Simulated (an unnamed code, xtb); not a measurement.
One start, two levels: C2H3FSi2, drawn as F[C][Si]1=[SiH]C1.

```xyz
8

F     -0.3736     2.1328    -2.4097
C      0.8696    -0.6866     0.3372
Si    -0.8115    -0.9543     0.9713
Si    -0.1672     0.7182    -0.1598
C     -0.4638     2.3338    -1.0459
H      1.6220    -0.4480     1.1167
H      1.1568    -1.3606    -0.4957
H     -1.8321    -1.7353     1.6858
```
Charge 0, spin multiplicity 1.

With GFN2-xTB in xtb the first stationary point (minimum) lies 40.2 kcal/mol below the start; the intended bonds are there; point group Cs.

What does PBE0/def2-TZVP, restricted as run in the unnamed code give from the same start?

A different structure: the first stationary point (minimum) lies 116.7 kcal/mol below the start; it rearranges (formed Si3–C5), SMILES FC1=[Si]2C[Si@H]12; point group C1.
Distances (Å): F1–C5 1.326, C2–Si3 1.829, C2–Si4 1.977, C2–H6 1.090, C2–H7 1.088, Si3–Si4 2.518, Si3–C5 1.760, Si3–H8 1.496, Si4–C5 1.831; angles (°): Si3–C2–Si4 82.7, Si3–C2–H6 119.0, Si3–C2–H7 115.0, Si4–C2–H6 114.6, Si4–C2–H7 112.0, H6–C2–H7 110.8, C2–Si3–Si4 51.2, C2–Si3–C5 93.0, C2–Si3–H8 127.7, Si4–Si3–C5 46.7, Si4–Si3–H8 140.4, C5–Si3–H8 131.4, C2–Si4–Si3 46.1, C2–Si4–C5 86.2 (the first ones only). PBE0: Another start of this set ends 47.9 kcal/mol lower at this level (F[SiH2]C1=[Si]=C1; Cs). Bonds are judged by distance (1.2 times the sum of covalent radii, 1.32 for bridging hydrogen, 1.5 where pieces are held stiffly; atoms across a flat four-ring of two O, N, S or halogen bridges, and doubly bridged s-block atoms, are not joined).
